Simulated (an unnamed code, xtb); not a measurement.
# Two structures of CH3BCuF

Structure I: a singlet given by its coordinates. Structure II: `C[B](F)[Cu]`, a singlet. Both are isolated molecules in the gas phase, relaxed with PBE0-D3(BJ)/def2-SVP.

I (Å):

```xyz
7

C    -0.2771   -0.5775    0.4331
B    -0.4385   -0.8248   -1.0572
Cu    0.0338   -2.4604    0.7144
F    -1.6523   -1.0140   -1.6123
H     0.6614   -0.1220    0.7822
H    -1.1524   -0.2926    1.0354
H     0.5005   -0.8628   -1.8336
```

Close contacts (Å): C1–B2 1.52, C1–Cu3 1.93, B2–Cu3 2.46, B2–F4 1.35, C1–H5 1.10, C1–H6 1.10, B2–H7 1.22.

II (Å):

```xyz
7

C     0.1788   -1.4400   -0.2550
B    -0.9206   -0.3203   -0.3253
Cu   -1.3131    0.8789    1.1843
F    -1.6082   -0.1848   -1.4596
H     1.1534   -0.9816   -0.0158
H     0.2701   -2.0254   -1.1845
H    -0.0422   -2.1204    0.5847
```

Quicker runs give these differences E(II) − E(I): GFN2-xTB +26.8 kJ/mol; HF/STO-3G +76.4 kJ/mol (at GFN2-xTB geometries); r2SCAN-D4/def2-SVP +22.2 kJ/mol (at GFN2-xTB geometries).

Task: Estimate E(II) − E(I) at the level CCSD(T)/def2-TZVP.

Result: Calculated at CCSD(T)/def2-TZVP: E(II) − E(I) = +21.0 kJ/mol, so structure I lies lower.

Level by level:

| level | geometry | E(II) − E(I) (kJ/mol) | departure from the last row (kJ/mol) | job, with rough time for the two |
| --- | --- | --- | --- | --- |
| GFN2-xTB | GFN2-xTB | +26.8 | +5.8 | optimisation |
| HF/STO-3G | GFN2-xTB | +76.4 | +55.4 | single point, 2.8 s |
| r2SCAN-D4/def2-SVP | GFN2-xTB | +22.2 | +1.2 | single point, 2.5 s |
| PBE0-D3(BJ)/def2-SVP | PBE0-D3(BJ)/def2-SVP | +20.7 | −0.3 | optimisation, 94 s |
| HF/def2-TZVP | PBE0-D3(BJ)/def2-SVP | +40.9 | +19.9 | part of the CCSD(T) run |
| MP2/def2-TZVP | PBE0-D3(BJ)/def2-SVP | +25.4 | +4.3 | part of the CCSD(T) run |
| CCSD(T)/def2-TZVP | PBE0-D3(BJ)/def2-SVP | +21.0 |  | single point, 1.9 min |

None of the levels shown reverses the order. The largest departure from CCSD(T)/def2-TZVP is that of HF/STO-3G, 55.4 kJ/mol.

With harmonic frequencies from PBE0-D3(BJ)/def2-SVP (ideal gas, rigid rotor, one conformer each, 1000 K, 1 atm): on the last row, ΔE + ΔZPE = +24.1 kJ/mol. A mode under 50 cm⁻¹ makes harmonic enthalpies and free energies unreliable, so none is given.

The T1 diagnostic of structures I and II is large, so the coupled-cluster value is less sure. The correlated steps freeze 8 core orbitals; the last core shell of Cu is correlated, in a basis made for valence electrons. Codes used: unnamed code, xtb 6.7.1; the last row on 2 threads of Intel(R) Xeon(R) Platinum 8488C (Sapphire Rapids) on a shared host.
